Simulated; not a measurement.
The input:
Input:
```yaml
crystal:
  periodic: [false, false, false]
  atoms:
    - {symbol: Si, position_ang: [0.00365607, 0.07002271, -0.00530607]}
    - {symbol: Cl, position_ang: [2.26795077, -0.18957287, 0.06996598]}
    - {symbol: Cl, position_ang: [-3.41562999, 0.02189674, -0.08506050]}
    - {symbol: H, position_ang: [0.01104551, 0.89550759, 1.19548080]}
    - {symbol: H, position_ang: [0.07236210, 0.70195473, -1.31653085]}
basis:
  gaussian:
    orbitals: 6-31G*
hamiltonian:
  xc: hf
total_charge: -1
magnetization: {spin_polarized: true, initial_magnetization: 1}
scf: {lower_state_search: standard}
```

What does this run give for the number of basis functions, <S^2>, total energy?


The number of basis functions is 61 and the <S^2> is 0.753. The total energy comes out as -1209.106092 Ha.

A gas-phase anion may not be bound at this level; its values then depend on the basis.
